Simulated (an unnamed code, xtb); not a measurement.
**Relative energy of two structures of C2H6AlFO**

Structure X is a singlet given by its coordinates and structure Y is `[CH3][Al]([F])[CH2]O`, a singlet. Both are isolated molecules in the gas phase, relaxed with PBE-D3(BJ)/def2-SVP; the shapes shown needn't be the lowest conformers.

X (Å):

```yaml
atoms:
  - { symbol: C, position_ang: [0.6201, -0.1804, 0.5307] }
  - { symbol: C, position_ang: [-0.6377, 0.5819, 3.6208] }
  - { symbol: Al, position_ang: [-0.6560, 0.7660, 1.6608] }
  - { symbol: F, position_ang: [-1.4942, -0.5288, 3.0183] }
  - { symbol: O, position_ang: [-1.8220, 1.7754, 0.8884] }
  - { symbol: H, position_ang: [0.1502, -0.4963, -0.4233] }
  - { symbol: H, position_ang: [1.0304, -1.0831, 1.0279] }
  - { symbol: H, position_ang: [1.4792, 0.4734, 0.2701] }
  - { symbol: H, position_ang: [-2.4512, 2.3378, 1.3641] }
  - { symbol: H, position_ang: [-1.3069, 1.1241, 4.3170] }
  - { symbol: H, position_ang: [0.1630, 0.0645, 4.1844] }
```

Close contacts (Å): C1–Al3 1.95, C2–Al3 1.97, C2–F4 1.53, Al3–F4 2.05, Al3–O5 1.72, C1–H6 1.11, C1–H7 1.11, C1–H8 1.11, C2–H10 1.11, C2–H11 1.11, O5–H9 0.97.

Y (Å):

```xyz
11

C     0.9303   -1.3609    0.8392
C     0.7778    2.0745    0.3717
Al    0.6660    0.2069   -0.3005
F     0.3320   -0.0289   -1.9392
O     1.3750    2.1290    1.6805
H     1.3975   -1.0881    1.8075
H    -0.0405   -1.8556    1.0586
H     1.5716   -2.1218    0.3479
H    -0.1810    2.6494    0.3120
H     1.4645    2.6307   -0.3065
H     0.7380    1.7333    2.3017
```

Question: Estimate E(Y) − E(X) at the level CCSD(T)/def2-SVP + ΔMP2/def2-TZVPP.

Answer: Calculated at CCSD(T)/def2-SVP + ΔMP2/def2-TZVPP: E(Y) − E(X) = −11.2 kcal/mol, so structure Y lies lower.

Level by level:

```tsv
level	geometry	E(Y) − E(X) (kcal/mol)	departure from the last row (kcal/mol)	job, with rough time for the two
PBE-D3(BJ)/def2-SVP	PBE-D3(BJ)/def2-SVP	−11.9	−0.8	optimisation, 75 s
HF/def2-SVP	PBE-D3(BJ)/def2-SVP	−12.5	−1.3	part of the CCSD(T) run
MP2/def2-SVP	PBE-D3(BJ)/def2-SVP	−12.2	−1.1	part of the CCSD(T) run
CCSD(T)/def2-SVP	PBE-D3(BJ)/def2-SVP	−11.6	−0.4	single point
CCSD(T)/def2-SVP + ΔMP2/def2-TZVPP	PBE-D3(BJ)/def2-SVP	−11.2		single point, 41 s
```

None of the levels shown reverses the order. The largest departure from CCSD(T)/def2-SVP + ΔMP2/def2-TZVPP is that of HF/def2-SVP, 1.3 kcal/mol. Levels run at GFN2-xTB geometries aren't shown. The last row adds to CCSD(T) the change of the MP2 difference between the two basis sets, here +0.4 kcal/mol.

With harmonic frequencies from PBE-D3(BJ)/def2-SVP (ideal gas, rigid rotor, one conformer each, 298.15 K, 1 atm): on the last row, ΔE + ΔZPE = −10.5 kcal/mol. A mode under 50 cm⁻¹ makes harmonic enthalpies and free energies unreliable, so none is given.

The correlated steps freeze 9 core orbitals. Programs: unnamed code; the last row on 2 threads of AMD EPYC 7R43 64-Core Processor (Zen 3) on a shared host.

Cost: 12 timed runs behind this (inputs of 11 atoms), on 2 threads of AMD EPYC 7R43 (Zen 3). The machines were shared, and the unnamed code was a development build.
